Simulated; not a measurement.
CH4BrClSi, SMILES `C[SiH](Cl)Br`. Charge 0, multiplicity 1.

```xyz
8

C     0.9395    0.4457   -0.0444
Si   -0.7821   -0.2272   -0.0368
Cl   -0.9221   -1.7912   -1.3536
Br   -1.2979   -0.9450    1.9957
H     1.0183    1.2816    0.6545
H     1.6516   -0.3266    0.2520
H     1.1986    0.7963   -1.0464
H    -1.8059    0.7665   -0.4210
```

Question: List the harmonic frequencies (cm⁻¹, unscaled) at PBE0-D4/def2-TZVP. (Estimate.)

Answer: Computed: 147, 163, 176, 230, 412, 544, 671, 740, 756, 840, 891, 1278, 1439, 1441, 2259, 3054, 3144, 3152.

Question: Is this a minimum?

Answer: Yes, all 18 modes are real.

Question: Give the ideal-gas thermochemistry at 298.15 K and 1 bar (rigid rotor, harmonic oscillator; point group C1, symmetry number 1).

Answer: Zero-point energy 127.6 kJ/mol; H(298) − E = 146.3 kJ/mol; entropy 341.2 J/(mol·K), of which translation 172.1, rotation 118.2, vibration 51.0; G(298) − E = 44.6 kJ/mol.

Question: Rotational constants (cm⁻¹)?

Answer: 0.1338, 0.04939, 0.03849.

Wall times of runs on this molecule (8 atoms): PBE0-D4/def2-TZVP relaxation, 18 s; PBE0-D4/def2-TZVP vibrational analysis, 94 s. They ran on 4 threads of Intel Xeon Platinum 8488C. The hosts were shared with other jobs. The program was a development build.
